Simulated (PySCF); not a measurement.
## Substituent effects on chemical shifts

Parent skeleton `[CH2:1]=[CH:2][SiH:3]([OH:4])[N:5]([CH3:6])[CH3:7]`; one hydrogen on atom 6 is replaced by X. Hydrogens on one atom are averaged.

[PySCF 2.14.0 with density-fitted response routines: NMR shieldings at PBE0/pcSseg-1/GIAO; geometry: GFN2-xTB; non-relativistic; one computed conformer; fast rotation and ring inversion assumed for equivalent nuclei; gas phase]

δ = σ(ref) − σ, references computed at the same level: ¹³C (186.93 ppm) and ²⁹Si (349.16 ppm) and ¹H (31.72 ppm) vs TMS; ¹⁷O (336.08 ppm) against H2O; ¹⁵N (267.73 ppm) vs NH3.

**Question.** Order these by the shift of Si3, most shielded first.
A. X = CH2NH2
B. X = CH2SiH3
C. X = CH2CN

**Answer.** C (-31.5 ppm), A (-28.9 ppm), B (-25.5 ppm).

**Question.** Order these by the shift of H(C2), most shielded first.
A. X = ethynyl
B. X = CH2NH2
C. X = CH3

**Answer.** C (6.32 ppm), B (6.44 ppm), A (6.65 ppm).

Experimental scales use liquid or dissolved standards, which lie at an offset from isolated H2O (liquid H2O: subtract about 36 ppm) and NH3 (liquid NH3: subtract about 20 ppm). Unscaled 15N shifts of sp2 nitrogen come out 20 to 40 ppm too high even then.

Cost: 8 timed runs behind this (PBE0/pcSseg-1 NMR shielding; inputs of 20 to 24 atoms) needed 75 s to 2.1 min of wall time each (median 98 s), on one thread of Arm Neoverse N1. The hosts were shared with other jobs.
